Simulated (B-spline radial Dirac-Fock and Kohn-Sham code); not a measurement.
Level of theory: relaxed Dirac-Fock hole states (ΔSCF) with Breit and QED corrections and a finite nucleus; an atomic code on a B-spline grid. Correlation and solid-state effects are left out.

Q: An atom or ion in its tabulated ground configuration has these computed binding energies (the last is its least bound level). Which is it?

```
level  binding energy (eV)
   L1              29676.2
   M1               9262.3
   M5               6540.7
   N1               3843.8
   N4               2924.3
   N5               2847.0
 N6,7               2464.6
```

A: Fm⁴⁷⁺: Z = 100 with 53 electrons, [Kr] 4d10 4f7.
